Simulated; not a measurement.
Input:

Input:
```yaml
crystal:
  periodic: [false, false, false]
  atoms:
    - {symbol: C, position_ang: [-1.20549120, -0.27413528, -0.01142588]}
    - {symbol: C, position_ang: [0.10214563, 0.02322847, 0.00096816]}
    - {symbol: C, position_ang: [1.29544689, 0.29459169, 0.01227850]}
    - {symbol: H, position_ang: [-1.60592350, -1.04784115, 0.64194216]}
    - {symbol: H, position_ang: [-1.88926277, 0.25301671, -0.67507022]}
    - {symbol: H, position_ang: [2.34257840, 0.53271512, 0.02220342]}
basis:
  gaussian:
    orbitals: def2-TZVPD
hamiltonian:
  xc: {name: B3LYP}
total_charge: 1
magnetization: {spin_polarized: true, initial_magnetization: 2}
```

Which total energy does the run end on?

-115.66894 Eh (B3LYP/def2-TZVPD). The basis has 138 functions.

This state (charge 1, triplet) is run at the relaxed geometry of the species with charge 1 and multiplicity 1, and is a spin state other than that species' own.
